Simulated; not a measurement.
The numbers below are computed, except where a source is named.
Cf, configuration [Rn] 5f(5/2: 6, 7/2: 3) 6d(3/2: 1, 5/2: 0) 7s2 (not the ground configuration). Level of theory: Dirac Kohn-Sham, PBE, spin-unpolarised, spherical densities, finite nucleus; Fermi nuclear charge, rms radius 5.84 fm (estimated from 0.836 A^(1/3) + 0.57 fm) (a radial shooting solver on a logarithmic mesh with Libxc functionals).

Radial electron density D(r) = 4 pi r^2 rho(r):

| r (bohr) | D(r) (e/bohr) |
|---|---|
| 0.0007058 | 20.99 |
| 0.0009719 | 31.43 |
| 0.001338 | 45.99 |
| 0.001843 | 65.37 |
| 0.002538 | 89.38 |
| 0.003496 | 116.0 |
| 0.004814 | 140.6 |
| 0.006683 | 156.2 |
| 0.009203 | 155.9 |
| 0.01267 | 143.8 |
| 0.01745 | 137.6 |
| 0.02404 | 156.7 |
| 0.0331 | 187.6 |
| 0.04558 | 185.6 |
| 0.06277 | 158.2 |
| 0.08645 | 173.7 |
| 0.119 | 185.4 |
| 0.1639 | 131.9 |
| 0.2258 | 132.3 |
| 0.3109 | 126.4 |
| 0.4282 | 63.46 |
| 0.5897 | 48.18 |
| 0.812 | 35.99 |
| 1.127 | 19.74 |
| 1.552 | 10.48 |
| 2.138 | 4.049 |
| 2.944 | 1.548 |
| 4.054 | 0.7360 |
| 5.583 | 0.2314 |
| 7.689 | 0.03457 |
| 10.59 | 0.002074 |

D(r) has 4 maxima, at r = 0.00778, 0.0382, 0.108, 0.263 bohr, and minima at 0.0165, 0.0675, 0.189 bohr, inside which lie 2.11, 10.82, 30.25 electrons.

The run behind this took 0.29 s (wall time) on one thread (processor not recorded).
